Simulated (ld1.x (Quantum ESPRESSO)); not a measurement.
Building the RRKJ potential for Hf (Z = 72) (LDA (PZ), scalar-relativistic).

ld1.x (Quantum ESPRESSO) 7.5 was run on this input:

```
&input
   title='Hf', zed=72., rel=1, dft='PZ', iswitch=3,
   config='[Xe] 4f14 5d2 6s1.75 6p0',
   nld=3, rlderiv=3.15, eminld=-2.0, emaxld=5.0, deld=0.02
 /
 &inputp
   pseudotype=2, tm=.false., rho0=0.02, lloc=-1, rcloc=2.20,
   nlcc=.true., rcore=1.25,
   file_pseudopw='Hf.UPF', file_wfcaegen='ae.wfc', file_wfcncgen='nc.wfc', file_beta='beta', file_chi='chi'
 /
3
6S  1  0   1.75   0.00  2.25  2.25  0.0
6P  2  1   0.00   0.00  2.90  2.90  0.0
5D  3  2   2.00   0.00  2.00  2.00  0.0
 &test
   configts(1)='5d2 6s1.75 6p0'
 /
```

Command:

```bash
ld1.x < Hf.in > Hf.out
```

The program printed (shortened: banner, matrices, multipoles, cross overlaps and the repeated all-electron block are left out):

```
[... start of the log left out ...]
     s(3D/3D) =  1.000000  <r> =   0.1890  <r2> =    0.0419  r(max) =   0.1550
     s(5S/5S) =  1.000000  <r> =   1.1344  <r2> =    1.4490  r(max) =   1.0109
     s(5P/5P) =  1.000000  <r> =   1.3430  <r2> =    2.0538  r(max) =   1.1599
     s(4D/4D) =  1.000000  <r> =   0.5354  <r2> =    0.3327  r(max) =   0.4716
     s(4F/4F) =  1.000000  <r> =   0.6772  <r2> =    0.5953  r(max) =   0.4542
     s(5D/5D) =  1.000000  <r> =   2.4251  <r2> =    7.2654  r(max) =   1.6876
     s(6S/6S) =  1.000000  <r> =   3.3546  <r2> =   12.7873  r(max) =   2.8529
     s(6P/6P) =  1.000000  <r> =   4.7068  <r2> =   25.4395  r(max) =   3.8994

     ------------------------ End of All-electron run ------------------------

     --------------------- Generating NC pseudopotential ---------------------

      Generating local potential from pseudized AE potential:
      Matching radius rcloc =   2.2000

      Local pseudo, rcloc= 2.222 Estimated cut-off energy=     4.98 Ry

      Computing core charge for nlcc:

       r > 1.25 : true rho core
       r < 1.25 : rho core = a sin(br)/r    a=  14.24  b=   1.97

      Integrated core pseudo-charge :  14.33
     Message from routine compute phi:
     negative determinant

      ld=   0.497480 f2ae  0.640314 faenor  0.161588
           0        1272        1271   99.318700937059646

 %%%%%%%%%%%%%%%%%%%%%%%%%%%%%%%%%%%%%%%%%%%%%%%%%%%%%%%%%%%%%%%%%%%%%%%%%%%%%%
     Error in routine compute_chi (1):
     n is too large
 %%%%%%%%%%%%%%%%%%%%%%%%%%%%%%%%%%%%%%%%%%%%%%%%%%%%%%%%%%%%%%%%%%%%%%%%%%%%%%

     stopping ...
```

The run stopped because the Bessel-function wave could not be built (negative determinant in compute_phi), and the routine for χ then failed on it.

The run took about 0.15 s on one core of a shared server CPU.
